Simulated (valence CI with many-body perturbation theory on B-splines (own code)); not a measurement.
# E1 line list for Mc109+

Level of theory: configuration interaction combined with many-body perturbation theory (CI+MBPT): four valence electrons over a frozen Dirac-Fock core [He], radial functions for each j: 11 s, 11 p, 10 d, 8 f, 5 g, 2 h, with the one-electron correlation potential Σ1 (screened to all orders), the two-electron term Σ2, the three-electron term Σ3, Breit, model QED; selected single and double excitations, second order for the rest, scaled by the run's own slope (own B-spline code, finite nucleus).

No measured spectrum was set against this ion. As an estimate, large intervals hold to a few tenths of a per cent, small ones and those within an open d or f shell to about a per cent. Among the levels kept, up to 2000 cm⁻¹ of a level comes from second order outside the variational space, and about a tenth of that is noise between levels of different J, which matters for small intervals. The start configuration was taken from a lighter ion of the sequence.

Lines 101 to 150 of 517 in falling wavelength, among levels below 46545 eV, chosen from the strongest by gf and those to the six lowest levels. Wavelengths and rates use the calculated energies. Electric multipoles are in the length gauge, E1 and E2 with the static RPA response of the core. Weak lines are less certain than strong ones. Lines between different terms over intervals too small for the method are left out, as are lines whose strength nearly cancels. The highest levels of a list are the least certain.

Levels are named by their leading jj configuration (3d3/2^4 stands for four electrons in 3d with j = 3/2), which in mixed levels can hold well under half, so a name can repeat and another be missing. Letters in brackets count levels of one name in rising energy.

| λ vac (nm) | Upper | Lower | A (s⁻¹) | S (a.u.) with core polarisation | S without |
| --- | --- | --- | --- | --- | --- |
| 1.863 | (2p1/2^2 2p3/2^2) J=0 | (2s 2p1/2 2p3/2^2) J=1 [b] | 1.65e+11 | 5.27e-04 | 5.28e-04 |
| 1.857 | (2p1/2^2 2p3/2^2) J=0 | (2s 2p1/2 2p3/2^2) J=1 [a] | 7.13e+10 | 2.25e-04 | 2.26e-04 |
| 1.832 | (2s 2p1/2^2 2p3/2) J=1 | (2s^2 2p1/2 2p3/2) J=2 | 8.30e+10 | 7.56e-04 | 7.57e-04 |
| 1.814 | (2s 2p1/2^2 2p3/2) J=1 | (2s^2 2p1/2 2p3/2) J=1 | 1.70e+10 | 1.51e-04 | 1.51e-04 |
| 1.653 | (2p1/2^2 2p3/2^2) J=2 | (2s 2p1/2 2p3/2^2) J=3 | 1.57e+11 | 1.75e-03 | 1.75e-03 |
| 1.586 | (2p1/2^2 2p3/2^2) J=2 | (2s 2p1/2 2p3/2^2) J=2 [a] | 4.31e+10 | 4.25e-04 | 4.26e-04 |
| 1.432 | (2s 2p1/2^2 3d5/2) J=3 | (2s 2p1/2^2 3p3/2) J=2 | 2.09e+12 | 2.12e-02 | 2.12e-02 |
| 1.422 | (2s 2p1/2^2 3d5/2) J=2 | (2s 2p1/2^2 3p3/2) J=1 | 1.98e+12 | 1.41e-02 | 1.41e-02 |
| 1.415 | (2s^2 2p1/2 3d5/2) J=2 | (2s^2 2p1/2 3p3/2) J=1 | 2.02e+12 | 1.41e-02 | 1.41e-02 |
| 1.408 | (2s^2 2p1/2 3d5/2) J=3 | (2s^2 2p1/2 3p3/2) J=2 | 2.23e+12 | 2.15e-02 | 2.15e-02 |
| 1.408 | (2s^2 2p1/2 3d5/2) J=2 | (2s^2 2p1/2 3p3/2) J=2 | 2.40e+11 | 1.65e-03 | 1.65e-03 |
| 1.392 | (2s 2p1/2^2 3d5/2) J=2 | (2s 2p1/2^2 3p3/2) J=2 | 2.35e+11 | 1.57e-03 | 1.57e-03 |
| 1.106 | (2s^2 2p1/2 4p3/2) J=1 | (2s 2p1/2^2 4p1/2) J=1 | 4.81e+09 | 9.63e-06 | 9.63e-06 |
| 1.104 | (2s^2 2p1/2 4p3/2) J=2 | (2s 2p1/2^2 4p1/2) J=1 | 3.20e+09 | 1.06e-05 | 1.06e-05 |
| 1.104 | (2s^2 2p1/2 4p3/2) J=1 | (2s 2p1/2^2 4p1/2) J=0 | 1.49e+10 | 2.97e-05 | 2.97e-05 |
| 1.028 | (2s^2 2p1/2 4d3/2) J=1 | (2s 2p1/2^2 4s) J=0 | 1.84e+10 | 2.97e-05 | 2.97e-05 |
| 1.015 | (2s^2 2p1/2 4d3/2) J=2 | (2s 2p1/2^2 4s) J=1 | 2.56e+09 | 6.61e-06 | 6.61e-06 |
| 1.006 | (2s^2 2p1/2 4d3/2) J=1 | (2s 2p1/2^2 4s) J=1 | 6.64e+09 | 1.00e-05 | 1.00e-05 |
| 1.003 | (2s 2p1/2^2 3d5/2) J=2 | (2s^2 2p1/2 3d3/2) J=1 | 1.61e+10 | 4.01e-05 | 4.01e-05 |
| 1.002 | (2s 2p1/2^2 3d5/2) J=3 | (2s^2 2p1/2 3d3/2) J=2 | 9.56e+08 | 3.33e-06 | 3.33e-06 |
| 0.9827 | (2s 2p1/2^2 3d5/2) J=2 | (2s^2 2p1/2 3d3/2) J=2 | 7.48e+07 | 1.75e-07 | 1.75e-07 |
| 0.8198 | (2s^2 2p1/2 4f5/2) J=2 | (2s 2p1/2^2 4p1/2) J=1 | 2.61e+10 | 3.56e-05 | 3.56e-05 |
| 0.7997 | (2s^2 2p1/2 4d5/2) J=2 | (2s 2p1/2^2 4s) J=1 | 2.70e+11 | 3.41e-04 | 3.41e-04 |
| 0.7648 | (2s^2 2p1/2 4d3/2) J=1 | (2s^2 2p1/2 4p1/2) J=0 | 2.92e+13 | 1.93e-02 | 1.93e-02 |
| 0.7596 | (2s 2p1/2^2 4p3/2) J=1 | (2s 2p1/2^2 4s) J=0 | 3.28e+13 | 2.13e-02 | 2.13e-02 |
| 0.7545 | (2s 2p1/2^2 4d3/2) J=2 | (2s 2p1/2^2 4p1/2) J=1 | 4.54e+13 | 4.81e-02 | 4.81e-02 |
| 0.7545 | (2s 2p1/2^2 4d3/2) J=1 | (2s 2p1/2^2 4p1/2) J=1 | 1.53e+13 | 9.72e-03 | 9.72e-03 |
| 0.7536 | (2s 2p1/2^2 4d3/2) J=1 | (2s 2p1/2^2 4p1/2) J=0 | 3.05e+13 | 1.93e-02 | 1.93e-02 |
| 0.7519 | (2s^2 2p1/2 4d3/2) J=2 | (2s^2 2p1/2 4p1/2) J=1 | 4.58e+13 | 4.81e-02 | 4.81e-02 |
| 0.7505 | (2s^2 2p1/2 4p3/2) J=1 | (2s^2 2p1/2 4s) J=1 | 1.70e+13 | 1.07e-02 | 1.07e-02 |
| 0.7498 | (2s^2 2p1/2 4p3/2) J=2 | (2s^2 2p1/2 4s) J=1 | 5.09e+13 | 5.30e-02 | 5.30e-02 |
| 0.7491 | (2s 2p1/2^2 4p3/2) J=2 | (2s 2p1/2^2 4s) J=1 | 5.06e+13 | 5.25e-02 | 5.25e-02 |
| 0.7491 | (2s^2 2p1/2 4p3/2) J=1 | (2s^2 2p1/2 4s) J=0 | 3.41e+13 | 2.12e-02 | 2.12e-02 |
| 0.7474 | (2s 2p1/2^2 4p3/2) J=1 | (2s 2p1/2^2 4s) J=1 | 1.72e+13 | 1.06e-02 | 1.06e-02 |
| 0.7469 | (2s^2 2p1/2 4d3/2) J=1 | (2s^2 2p1/2 4p1/2) J=1 | 1.58e+13 | 9.73e-03 | 9.73e-03 |
| 0.6871 | (2s^2 2p3/2 3s) J=1 | (2s 2p1/2^2 4s) J=0 | 5.19e+09 | 2.49e-06 | 2.49e-06 |
| 0.6841 | (2s^2 2p3/2 3s) J=2 | (2s 2p1/2^2 4s) J=1 | 9.30e+09 | 7.35e-06 | 7.35e-06 |
| 0.6770 | (2s^2 2p3/2 3s) J=1 | (2s 2p1/2^2 4s) J=1 | 2.02e+09 | 9.28e-07 | 9.28e-07 |
| 0.6270 | (2s^2 2p1/2 4d5/2) J=2 | (2s^2 2p1/2 4p1/2) J=1 | 1.70e+08 | 1.04e-07 | 1.04e-07 |
| 0.6068 | (2s^2 2p1/2 4f5/2) J=2 | (2s^2 2p1/2 4s) J=1 | 3.82e+08 | 2.11e-07 | 2.11e-07 |
| 0.6056 | (2s 2p1/2^2 4p3/2) J=1 | (2s^2 2p1/2 4p1/2) J=0 | 1.41e+11 | 4.65e-05 | 4.65e-05 |
| 0.5954 | (2s 2p1/2^2 4p3/2) J=2 | (2s^2 2p1/2 4p1/2) J=1 | 7.67e+09 | 4.00e-06 | 4.00e-06 |
| 0.5943 | (2s 2p1/2^2 4p3/2) J=1 | (2s^2 2p1/2 4p1/2) J=1 | 1.71e+10 | 5.32e-06 | 5.32e-06 |
| 0.5703 | (2s 2p1/2^2 4d3/2) J=2 | (2s^2 2p1/2 4s) J=1 | 1.29e+10 | 5.90e-06 | 5.90e-06 |
| 0.5703 | (2s 2p1/2^2 4d3/2) J=1 | (2s^2 2p1/2 4s) J=1 | 4.62e+09 | 1.27e-06 | 1.27e-06 |
| 0.5695 | (2s 2p1/2^2 4d3/2) J=1 | (2s^2 2p1/2 4s) J=0 | 3.05e+10 | 8.35e-06 | 8.35e-06 |
| 0.5586 | (2s^2 2p3/2 3s) J=1 | (2s^2 2p1/2 4p1/2) J=0 | 4.33e+08 | 1.12e-07 | 1.12e-07 |
| 0.5536 | (2s^2 2p3/2 3s) J=2 | (2s^2 2p1/2 4p1/2) J=1 | 5.41e+08 | 2.27e-07 | 2.27e-07 |
| 0.5490 | (2s^2 2p3/2 3s) J=1 | (2s^2 2p1/2 4p1/2) J=1 | 2.66e+09 | 6.52e-07 | 6.52e-07 |
| 0.3645 | (2s^2 2p1/2 3p3/2) J=1 | (2s 2p1/2^2 3p1/2) J=0 | 3.91e+11 | 2.80e-05 | 2.80e-05 |

Run time: a run of the calculation behind this needed 1.8 min of wall time on one thread of Arm Neoverse V2. The host was shared, so the time is rough.
